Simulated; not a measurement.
Complexes of Fe with 5 d electrons: PBE0-D4/def2-TZVP single points on relaxed structures, gas phase. HOMO and LUMO are taken over both spins. Binding counts from free atoms in the multiplicity of their measured ground term, without zero-point energy. Names give formal oxidation states. A dash marks a value that wasn't run or was left out as unsound. The structures are stationary points that may keep the symmetry of their start. Remarks come from the PBE and PBE0 runs and from stability tests at other levels; not every state was tested. HOMO above LUMO (over both spins in singlets and doublets, within one spin in higher multiplets; at PBE or PBE0), or a gap under 0.15 eV within one spin, warns that the state may not be the lowest or that an electron is smeared out.

```tsv
species	atoms	state	geometry	HOMO (eV)	LUMO (eV)	gap (eV)	binding per atom (eV)	lowest of the spins relaxed	point group (within 0.1 Å)	remarks
FeCl naphthalocyanine (C48H24ClFeN8)	82	sextet	PBE-D4/def2-SVP	-5.00	-3.40	1.60	5.71	tie, of quartet/sextet	C2v	quartet lower at PBE, spin states tie at PBE0, quartet lowest at PBE0, gap within one spin near zero at PBE or PBE0 (doublet), spin-contaminated (⟨S²⟩ up to 1.33) (doublet)
FeF3	4	sextet	PBE0-D4/def2-TZVP	-10.56	-5.36	5.20	3.44	sextet, of quartet/sextet	D3h	spin-contaminated (⟨S²⟩ up to 2.21) (doublet), spin-contaminated (⟨S²⟩ up to 3.92) (quartet)
```

Question: Estimate the rows for mer-FeBr3(NH3)3 (FeBr3N3H9) (doublet, r2SCAN-D4/def2-SVP geometry).

Answer: 
```tsv
species	atoms	state	geometry	HOMO (eV)	LUMO (eV)	gap (eV)	binding per atom (eV)	lowest of the spins relaxed	point group (within 0.1 Å)	remarks
mer-FeBr3(NH3)3 (FeBr3N3H9)	16	doublet	r2SCAN-D4/def2-SVP	-6.63	-2.83	3.80	–	sextet (-0.67 eV), of doublet/quartet/sextet	–	sextet lower at PBE0, spin-contaminated (⟨S²⟩ up to 0.88)
```

The gap (eV) runs from 1.60 (FeCl naphthalocyanine) to 5.20 (FeF3).

Wall times, where recorded: PBE0-D4/def2-TZVP relaxation (4 atoms), 17 s on 2 threads; PBE0-D4/def2-TZVP single point (9 runs, 4 to 82 atoms), 4.7 s to 2.9 min each on 2 to 11 threads, plus one NVIDIA H100 GPU for 3 of the runs; PBE-D4/def2-SVP relaxation (82 atoms), 99 s on one NVIDIA H100 GPU, with 11 threads; r2SCAN-D4/def2-SVP relaxation (16 atoms), 2.1 min on 4 threads. They ran on 2 to 11 threads of various AMD EPYC, Arm Neoverse and Intel Xeon processors, plus one NVIDIA H100 GPU for 4 of the runs. This isn't a like-for-like benchmark. The hosts were shared with other jobs. The program was a development build.
